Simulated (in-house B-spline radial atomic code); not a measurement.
Ionising No+ with different functionals

Computed with an all-electron radial atomic-structure program (B-spline basis): four-component Dirac-Coulomb Hamiltonian, Fermi nucleus of rms radius 5.89892 fm, spin-restricted, spherical fractional occupations for the functionals. The ionisation energy is the difference of two self-consistent energies, [Rn] 5f14 7s1 → [Rn] 5f14, without Breit or QED terms; ε is the level of the shell that loses the electron (mean over j).

Hybrids are left out here: with spherical fractional occupations of an open shell their exact exchange keeps a self-interaction that integer-occupation calculations don't have.

```tsv
method	rung	ΔSCF (eV)	-ε(7s) (eV)
LDA VWN5	LDA	13.19	10.10
relativistic LDA	LDA	13.13	10.06
LDA PW92	LDA	13.19	10.10
LDA exchange-only	LDA	12.23	9.15
PBE	GGA	12.92	9.78
PBEsol	GGA	12.83	9.77
BLYP	GGA	13.08	9.87
RPBE	GGA	12.84	9.62
PW91	GGA	12.97	9.81
BP86	GGA	12.96	9.97
AM05	GGA	12.79	9.74
OLYP	GGA	12.74	9.38
```

Q: How do they compare with the NIST value?

A: NIST lists 12.93 eV ± 0.04 (tabulated theory, ground level to ground level). Errors run from -0.70 to +0.26 eV; PBE is closest (-0.01 eV), though others lie within the uncertainty of it, and part of that can be cancellation, since the calculations leave out Breit-QED terms, spin polarisation.

Timing: 12 timed runs behind this took 2.6 to 2.9 s of wall time each (median 2.6 s), on one thread (processor not recorded).
